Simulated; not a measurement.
Species: SnH2 (charge +2, singlet). 
Coordinates optimised at B3LYP-D3(BJ)/def2-TZVP:
```
Sn
H 1 2.4750
H 2 0.7746 1 81.00
```
Charge +2, spin multiplicity 1.

Basis-set convergence of Hartree-Fock and CCSD correlation energies (hartree) with the program. Cores are frozen in the correlated levels unless marked. No spin-orbit coupling. Frozen are the shells of the preceding noble gas and the d and f shells that filled before the atom's block. Past Kr the def2 sets carry scalar-relativistic core potentials.

| basis | functions | E(HF) | E(corr, CCSD) |
|---|---|---|---|
| def2-SVP | 36 | -213.72102 | -0.06928 |
| def2-TZVPP | 78 | -213.72979 | -0.07693 |
| def2-QZVPP | 142 | -213.73160 | -0.07871 |

Extrapolating the two largest sets (X = 3 and 4) as X^-3: E(corr) = (64·(-0.07871) - 27·(-0.07693))/37 = -0.0800 Eh, an estimate of the basis-set limit. The largest set recovers 98.4 % of it, the smallest 86.6 %.
